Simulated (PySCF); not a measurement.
## How the electrostatic solvation energy scales with the dielectric constant

System: CH$_{5}$GaO$_{2}$ (SMILES [CH3][Ga]([OH])[OH]), singlet, geometry from GFN2-xTB (such geometries of metal compounds can be far from the true shape). Level: HF/6-31G in PySCF. Sums are taken with unrounded values, so a last digit can differ.

IEF-PCM at a fixed geometry gives E(solvent) - E(gas) = -12.50 kcal/mol in 2-propanol (ε = 19.264). Other solvents: dichloromethane (ε = 8.93), tetrahydrofuran (ε = 7.4257).

**Question.** Estimate the other solvents by scaling with f(ε) = (ε - 1)/(2ε + 1) (Onsager, for a dipole).

**Answer.** f = 0.4621 for 2-propanol; each estimate is -12.50 × f(ε)/0.4621.
| solvent | f(ε) | estimate (kcal/mol) | IEF-PCM run (kcal/mol) |
|---|---|---|---|
| dichloromethane | 0.4205 | -11.37 | -11.31 |
| tetrahydrofuran | 0.4054 | -10.96 | -10.88 |
The scaling leaves out higher multipoles, the cavity's shape and the solute's polarisation. Cavity and dispersion terms are in neither column.
